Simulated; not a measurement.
Trial structure: GaHCl2, start shape: trigonal planar.

```xyz
4

Ga     0.1732     0.0000     0.0000
H      1.6657     0.0000     0.0000
Cl    -0.9194     1.8924     0.0000
Cl    -0.9194    -1.8924     0.0000
```
Charge 0, spin multiplicity 1.

Question: Does this structure survive relaxation with PBE-D3(BJ)/def2-TZVP, restricted as run, and what comes out?

Answer: After 4 energy evaluations the energy has fallen by 1.59 kcal/mol and the intended bonds are there, in a shape that is trigonal planar. The end point (C2v): minimum.

Final distances Ga1–H2 1.554 Å, Ga1–Cl3 2.145 Å, Ga1–Cl4 2.145 Å; angles at Ga1 115, 122, 122°.

Bonds are judged by distance (1.2 times the sum of covalent radii, 1.32 for bridging hydrogen, 1.5 where pieces are held stiffly; atoms across a flat four-ring of two O, N, S or halogen bridges, and doubly bridged s-block atoms, are not joined).
